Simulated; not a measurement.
Computed with an electronic-structure code on PBE0-D4/def2-TZVP structures; ΔE is electronic, products minus reactants. CBS: MP2 limit from def2 TZ/QZ plus the TZ coupled-cluster correction, frozen cores. This one scheme is used for every species. DFT in def2-TZVPP. B3LYP here is the variant with VWN-RPA as its local correlation; programs differ in this. One conformer a species, not always the lowest.

Reaction (ligand exchange at the Al–N bond): `[NH2][AlH2]` + `C[SiH](N)Cl` → `C[SiH](Cl)[NH][AlH2]` + NH₃

```csv
level,ΔE (kJ/mol),difference from CCSD(T)/CBS
PBE-D4,-5.7,3.3
r2SCAN-D4,-5.5,3.5
PBE0-D4,-6.9,2.1
B3LYP-D4,-6.3,2.7
ωB97X-V,-5.5,3.5
ωB97M-V,-5.9,3.1
B2PLYP,-4.3,4.7
PBE,-2.0,7.0
r2SCAN,-4.3,4.7
PBE0,-3.4,5.6
B3LYP,-0.5,8.5
HF/def2-TZVPP,-3.2,5.8
MP2/def2-TZVPP,-10.1,-1.1
SCS-MP2/def2-TZVPP,-9.0,0.0
CCSD/def2-TZVPP,-8.5,0.5
CCSD(T)/def2-TZVPP,-10.0,-1.0
HF/def2-QZVPP,-3.3,5.7
MP2/def2-QZVPP,-9.6,-0.6
SCS-MP2/def2-QZVPP,-8.4,0.6
HF/CBS(def2),-3.4,5.6
MP2/CBS(def2),-9.1,-0.1
CCSD/CBS(def2),-7.6,1.4
CCSD(T)/CBS,-9.0,0
```

Largest T1 diagnostic among the species: 0.011.

In def2-TZVPP, CCSD(T) changes the Hartree–Fock value by −6.8 kJ/mol (the triples alone add −1.4 kJ/mol) and MP2 changes it by −6.9 kJ/mol. The D4 term adds −5.8 kJ/mol with B3LYP and −3.5 kJ/mol with PBE0; it sums over pairs of atoms, weighted by their polarisabilities, and B3LYP, whose exchange is more repulsive, gets the larger term.

CCSD(T)/CBS has its own doubt, a few kJ/mol and more with outer-core shells, so smaller differences from it don't rank the levels.

Wall-clock times of runs on species here (4 to 12 atoms): PBE-D4/def2-TZVPP single point (4 runs), 1.1 to 3.9 s each on 2 to 4 threads; PBE0-D4/def2-TZVP vibrational analysis (3 runs), 7.5 to 95 s each on 2 threads, plus one NVIDIA H100 GPU for one of the runs. They ran on AMD EPYC 7R13 or Arm Neoverse V1 (where recorded). Some hosts and some GPUs were shared with other jobs. The program was a development build.
